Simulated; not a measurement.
The numbers below are computed, except where a source is named.
Species: Md+. Configuration: [Rn] 5f13 7s1 (the NIST ground configuration). Level of theory: scalar-relativistic Kohn-Sham, PBE, spin-polarised, spherical densities, finite nucleus; open shells are filled with parallel spins first (spin-orbit coupling, left out, can overturn this in heavy ions); Fermi nuclear charge, rms radius 5.89 fm (estimated from 0.836 A^(1/3) + 0.57 fm); hard spherical wall at 1.5 bohr (a radial shooting solver on a logarithmic mesh with Libxc functionals).

Unscreened Slater integrals over Kohn-Sham orbitals (cm^-1). They are taken over the spin-up orbitals. Empty in this configuration: 6d.

integral,value
"F0(7s,7s)",216150
"F0(7s,6p)",209900
"G1(7s,6p)",26128
"F0(7s,5f)",223960
"G3(7s,5f)",29111
"F0(7s,6s)",210370
"G0(7s,6s)",19584
"F0(7s,6d)",213540
"G2(7s,6d)",34523
"F0(6p,6p)",207220
"F2(6p,6p)",111230
"F0(6p,5f)",218280
"F2(6p,5f)",109520
"G2(6p,5f)",53461
"G4(6p,5f)",47805
"F0(6p,6s)",207830
"G1(6p,6s)",133070
"F0(6p,6d)",209580
"F2(6p,6d)",107030
"G1(6p,6d)",130380
"G3(6p,6d)",83704
"F0(5f,5f)",236860
"F2(5f,5f)",130760
"F4(5f,5f)",90402
"F6(5f,5f)",68390
"F0(5f,6s)",219740
"G3(5f,6s)",66886
"F0(5f,6d)",221520
"F2(5f,6d)",106540
"F4(5f,6d)",68174
"G1(5f,6d)",37435
"G3(5f,6d)",41706
"G5(5f,6d)",37680
"F0(6s,6s)",209130
"F0(6s,6d)",209590
"G2(6s,6d)",82568
"F0(6d,6d)",213030
"F2(6d,6d)",105420
"F4(6d,6d)",73899

Derived for the open shells (J is the average intra-shell exchange parameter used in DFT+U). 5f: F4/F2 = 0.691, F6/F2 = 0.523, J = (286 F2 + 195 F4 + 250 F6)/6435 = 11210 cm^-1.

Cost: the run behind this took 0.2 s (wall time) on one thread (processor not recorded).
